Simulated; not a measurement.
The gradient vanishes at this geometry of [TiF(OH)2]+ (point group Cs).

```xyz
6

Ti    -0.3581     0.0000     0.3069
F     -1.5628     0.0000     1.5578
O     -0.9277     0.0000    -1.3432
H     -0.6657     0.0000    -2.2866
O      1.3571     0.0000     0.6012
H      2.1571     0.0000     1.1639
```
Charge +1, spin multiplicity 1.

Problem. A frequency calculation with PBE/def2-TZVP, restricted follows. What does it show?

Solution. First-order saddle, 101i cm⁻¹. Modes (cm⁻¹): 101i, 178, 204, 319, 423, 509 (the lowest ones). The lowest imaginary mode moves mainly H6, H4. Stepping along it and relaxing lowers the energy by 1.50 kcal/mol: the bonds are kept, in a shape that is pyramidal, angles summing to 337° (that point against this one: sorted bond angles differing by up to 11°), and the point group is then C1 (minimum).
